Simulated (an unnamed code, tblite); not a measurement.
Cost and result up the ladder for closo-1,5-C2B3 (C₂H₅B₃) (10 atoms). Total charge 0; singlet. Geometry: PBE0-D4/def2-SVP.

```xyz
10

B    -0.556    0.846   -0.328
B     0.551    0.046    0.910
C     0.904    0.375   -0.567
C    -0.904   -0.375    0.567
B     0.005   -0.892   -0.581
H    -1.182    1.798   -0.698
H     1.171    0.097    1.933
H     1.772    0.734   -1.110
H    -1.772   -0.734    1.110
H     0.011   -1.895   -1.235
```

The unnamed code on 2 threads of Arm Neoverse N1 on a shared host; xTB runs through tblite. Times are rough, summed over both states, and most runs start from the orbitals of an earlier one. No level here is sound enough to serve as a yardstick. The other state is a triplet.

The xTB rows come from tblite.

xTB has no spin-polarisation term.

| level | functions | vertical triplet (eV) |
| --- | --- | --- |
| GFN1-xTB | 30 | 5.78 |
| GFN2-xTB | 25 | 5.51 |
| r2SCAN-D4/def2-TZVP | 185 | 5.75 |
| PBE-D4/def2-TZVP (with forces) | 185 | 5.70 |

(1) Estimate how long each takes.

Answers

(1) PBE-D4/def2-TZVP (with forces) 23 s; r2SCAN-D4/def2-TZVP 52 s. On shared hardware such times vary by a factor of up to 3.
